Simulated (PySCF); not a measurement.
Isomers of C10H12O, from PBE0-D3(BJ)/def2-SVP geometry optimisation, gas phase (PySCF). One conformer each, no zero-point energy, no frequencies.

Question: Which is lower in electronic energy at this level?
A. `[CH3:1][CH:2]([CH3:3])[C:4](=[O:5])[c:6]1[cH:7][cH:8][cH:9][cH:10][cH:11]1` with C1–C2–C4–O5 -22°, C2–C4–C6–C7 173°: A = 2448, B = 689.0, C = 584.1 MHz, dipole 2.78 D
B. `[CH3:1][O:2][c:3]1[c:4]([CH3:5])[cH:6][cH:7][c:8]2[c:9]1[CH2:10][CH2:11]2` with C1–O2–C3–C4 -179°: A = 1493, B = 1187, C = 672.7 MHz, dipole 1.67 D

Answer: A. That is `CC(C)C(=O)c1ccccc1`, 28.5 kcal/mol below the other.

```csv
SMILES,mapped SMILES,E (Eh),relative (kcal/mol),relative (kJ/mol),dipole (D)
CC(C)C(=O)c1ccccc1,[CH3:1][CH:2]([CH3:3])[C:4](=[O:5])[c:6]1[cH:7][cH:8][cH:9][cH:10][cH:11]1,-462.66463,0.0,0.0,2.78
COc1c(C)ccc2c1CC2,[CH3:1][O:2][c:3]1[c:4]([CH3:5])[cH:6][cH:7][c:8]2[c:9]1[CH2:10][CH2:11]2,-462.61916,28.5,119.4,1.67
```

As drawn, the lower has a C=O bond, which the higher lacks; the higher has a four-membered ring, which the lower lacks.

Of two timed runs behind this (PBE0-D3(BJ)/def2-SVP geometry optimisation; inputs of 23 atoms), the shorter took 2.3 min of wall time and the longer 3.8 min, on one thread (processor not recorded).
